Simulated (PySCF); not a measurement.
All values are calculated (PySCF 2.14.0 with density-fitted response routines): shielding tensors at PBE0/pcSseg-1 (GIAO), coordinates at the GFN2-xTB level. Fast rotation and ring inversion assumed for equivalent nuclei, non-relativistic Hamiltonian, single conformer, gas phase.

δ = σ(ref) − σ, references computed at the same level: ¹H (σ = 31.72 ppm) and ¹³C (σ = 186.93 ppm) against TMS. Shifts are as computed. Against solution values, carbons near 30 ppm lie about +3 ppm off and those near 130 ppm about +5 ppm; carbons on Cl a further +6 ppm. Of 1211 compounds with measured shifts, 218 miss one by over three times the rms of a fit or turn the order of signals round; such compounds aren't used in these exercises. Carbons bonded to Cl come out too deshielded. OH and NH positions are gas-phase values without hydrogen bonding to other molecules.

Task: Order these molecules by the shift of their most shielded carbon, lowest δ first.
A. C=C/C(C)=C(\Cl)C(=O)F
B. O[C@H]1CC12CCCCC2
C. Cc1ccc(C=O)cp1

Result: A (17.6 ppm, allylic methyl carbon), B (22.2 ppm, three-membered-ring carbon), C (28.2 ppm, methyl carbon on an aromatic ring).

Task: Order these molecules by the shift of their most deshielded carbon, lowest δ first.
A. CC/C(C)=C(\C)CC=O
B. O[C@H]1CC12CCCCC2
C. CCC1CCC(=O)CC1
D. C=C/C(C)=C(\Cl)C(=O)F
E. C#Cc1pc(C)oc1C

Result: B (60.3 ppm, three-membered-ring carbon), D (163.9 ppm, β carbon of a C=C–C=O unit), A (197.0 ppm, aldehyde carbonyl carbon), E (203.9 ppm, substituted aromatic carbon next to the ring oxygen), C (214.4 ppm, ketone carbonyl carbon).

Task: How many ¹³C and ¹H signals does each give (equivalence by symmetry and fast rotation, but not about amide C–N or C=N bonds)? `CC/C(C)=C(\C)CC=O`, `Cc1ccc(C=O)cp1`, `CCC1CCC(=O)CC1`, `C=C/C(C)=C(\Cl)C(=O)F`, `O[C@H]1CC12CCCCC2`, `C#Cc1pc(C)oc1C`

Result: CC/C(C)=C(\C)CC=O: 8 C, 6 H; Cc1ccc(C=O)cp1: 7 C, 5 H; CCC1CCC(=O)CC1: 6 C, 7 H; C=C/C(C)=C(\Cl)C(=O)F: 6 C, 4 H; O[C@H]1CC12CCCCC2: 8 C, 14 H; C#Cc1pc(C)oc1C: 7 C, 3 H.

Cost: 6 timed runs behind this (PBE0/pcSseg-1 NMR shielding; inputs of 15 to 23 atoms) took 29 s to 1.7 min of wall time each (median 50 s), on one thread of Arm Neoverse V1 (where recorded). Some hosts were shared, so the times are rough.
